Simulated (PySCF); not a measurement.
C2H5ClGaN. Atoms are numbered in the order given.

```xyz
10

Ga     0.0877     0.0831     0.1006
Cl    -1.9990     0.1782     0.6543
C      0.6344    -0.9143    -1.4624
C      1.9172    -1.0182    -1.8445
H     -0.1332    -1.4188    -2.0639
H      2.2171    -1.5881    -2.7339
H      2.7365    -0.5412    -1.2916
N      1.1647     0.9950     1.2190
H      0.8100     1.4984     2.0246
H      2.1709     1.0755     1.1317
```
Charge 0, spin multiplicity 1.

The structure is a stationary point at r2SCAN-D4/def2-SVP. The structure was generated by enumeration; whether it is a known compound was not checked. Other conformers were not sampled.

Computed with PBE/def2-TZVP in PySCF.

ESP charges are fitted to the potential on shells at 1.4 to 2.0 van der Waals radii. Atomic charges (e):

| atom | meta-Löwdin | Löwdin | IAO | ESP fit | Mulliken |
|---|---|---|---|---|---|
| Ga1 | 0.60 | -0.09 | … | 0.67 | 0.44 |
| Cl2 | -0.31 | 0.16 | … | -0.30 | -0.30 |
| C3 | -0.30 | -0.31 | -0.42 | -0.27 | -0.20 |
| C4 | -0.21 | -0.20 | -0.26 | -0.32 | -0.23 |
| H5 | 0.13 | 0.15 | 0.16 | 0.13 | 0.13 |
| H6 | 0.13 | 0.12 | … | 0.16 | 0.12 |
| H7 | 0.12 | 0.12 | … | 0.17 | 0.12 |
| N8 | -0.64 | -0.28 | … | -1.01 | -0.55 |
| H9 | 0.24 | 0.16 | 0.27 | 0.38 | 0.24 |
| H10 | 0.24 | 0.16 | 0.27 | 0.39 | 0.23 |

### Question
What belongs in the gaps? (The exact figures need the calculation; the answer reports its results.)

### Answer

- Ga1, IAO: 0.78
- Cl2, IAO: -0.32
- H6, IAO: 0.16
- H7, IAO: 0.14
- N8, IAO: -0.78
